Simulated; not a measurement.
Reactions of `F[SiH](Cl)[SiH](F)Cl`.

Gas-phase electronic energies from the program, PBE0-D4/def2-TZVP geometries. CBS: MP2 limit from def2 TZ/QZ plus the TZ coupled-cluster correction, frozen cores. This one scheme is used for every species, atoms too. DFT in def2-TZVPP. Open shells (•) are unrestricted, without spin–orbit coupling. Spin–orbit coupling would lower the free atoms: a little for F. Elements past krypton have def2 core potentials. For I outer-core shells are correlated without core-valence functions, so the limit isn't a true one: a few kJ/mol of doubt a bond, and 10 to 20 or more in all where bonds break to atoms. One conformer a species, not always the lowest.

```
                                                                                 reaction  CCSD/CBS(def2) (kJ/mol)  B2PLYP (kJ/mol)  ωB97M-V (kJ/mol)  CCSD(T)/CBS(def2) (kJ/mol)
                      `F[Si@@H](Cl)[Si@@H](F)Cl` + `FCI` → `F[SiH](Cl)I` + `FC[SiH](F)Cl`                     -138             -132              -140                        -135
                        `F[Si@@H](Cl)[Si@@H](F)Cl` + H₂O → `O[Si@H](Cl)[Si@H](F)Cl` + H–F                       36               36                35                          34
                                      `F[Si@@H](Cl)[Si@@H](F)Cl` → `F[SiH](F)[SiH](Cl)Cl`                       -5               -4                -4                          -5
                   `F[Si@@H](Cl)[Si@@H](F)Cl` + `N=C=O` → `O=C=N[SiH](F)Cl` + `F[SiH2]Cl`                     -127             -127              -124                        -123
                          `F[Si@@H](Cl)[Si@@H](F)Cl` + HCl → `F[SiH](Cl)Cl` + `F[SiH2]Cl`                     -122             -124              -125                        -121
                              `F[Si@@H](Cl)[Si@@H](F)Cl` + H₂ → `F[SiH2]Cl` + `F[SiH2]Cl`                      -44              -46               -41                         -38
                                   `F[Si@@H](Cl)[Si@@H](F)Cl` → `F[SiH](F)Cl` + `[SiH]Cl`                      159              154               154                         163
                           `F[Si@@H](Cl)[Si@@H](F)Cl` + NH₃ → `N[SiH](F)Cl` + `F[SiH2]Cl`                      -96              -97               -98                         -93
`F[Si@@H](Cl)[Si@@H](F)Cl` + `BS[SiH](C)Cl` → `C[Si@@H](Cl)S[Si@@H](F)Cl` + `B[SiH](F)Cl`                       24               31                24                          26
                                   `F[Si@@H](Cl)[Si@@H](F)Cl` → F• + `F[SiH](Cl)[SiH]Cl`•                      629              620               630                         638
```

Largest T1 diagnostic: 0.018, for `N=C=O`.

Wall-clock times of runs on species here (2 to 12 atoms): PBE0-D4/def2-TZVPP single point (22 runs), 0.05 to 5 s each on 2 to 4 threads, plus one NVIDIA H100 GPU for one of the runs; wB97M-V/def2-TZVPP single point (22 runs), 0.15 to 18 s each on 2 to 4 threads, plus one NVIDIA H100 GPU for one of the runs; PBE0-D4/def2-TZVP relaxation (22 runs), 0.15 to 86 s each on 2 to 4 threads, plus one NVIDIA H100 GPU for one of the runs; PBE0-D4/def2-TZVP vibrational analysis (19 runs), 0.15 s to 2.7 min each on 2 to 4 threads. They ran on various AMD EPYC, Arm Neoverse and Intel Xeon processors (where recorded). Some hosts and some GPUs were shared, so the times are rough. The program was a development build.
